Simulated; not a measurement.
The first iterations of a band of CH5BN2 (9 atoms, charge 0, multiplicity 1).

All numbers below come from RKS B3LYP/def2-SVP.

* movable images: 7
* climbing image: yes
* spring: 5.0 eV/Å²
* optimiser: quadratic models (default)
* start path: through a guess of the saddle point
* force threshold: 0.05 eV/Å
* iteration limit: 60
* end points: relaxed

First end point:

```xyz
9
Properties=species:S:1:pos:R:3
B -0.912 0.934 -0.251
C 0.280 0.236 -0.177
N 1.555 -0.277 -0.195
N -0.967 -0.502 0.444
H -1.733 1.772 -0.467
H 2.240 0.250 0.343
H 1.925 -0.486 -1.121
H -1.353 -1.320 -0.034
H -1.034 -0.608 1.459
```

Last end point:

```xyz
9
Properties=species:S:1:pos:R:3
B -0.730 1.242 -0.469
C -0.045 0.082 -0.032
N 1.272 -0.271 -0.423
N -0.593 -0.880 0.855
H -1.307 2.209 -0.836
H 1.921 -0.288 0.366
H 1.647 0.289 -1.185
H -0.712 -1.795 0.414
H -1.453 -0.587 1.310
```

| iteration | highest image above the first end (eV) | largest band force component (eV/Å) |
| --- | --- | --- |
| 1 | 3.135 | 17.312 |
| 2 | 0.820 | 1.532 |
| 3 | 0.661 | 0.789 |
| 4 | 0.638 | 0.842 |
| 5 | 0.618 | 0.661 |

**Question.** Does the band converge within its limit, and where does its top end?

**Answer.** The run converged. It ended after 16 iterations with the highest image 0.533 eV above the first end. A vibrational analysis at the climbing image gives one clearly imaginary mode, 136i cm⁻¹: a first-order saddle point. The orbitals stay closed-shell, which can raise the energy where a bond breaks towards radicals; this wasn't checked here.

Run time: 4.1 min on 1 thread of Arm Neoverse V2 (shared host), peak memory 0.15 GiB.
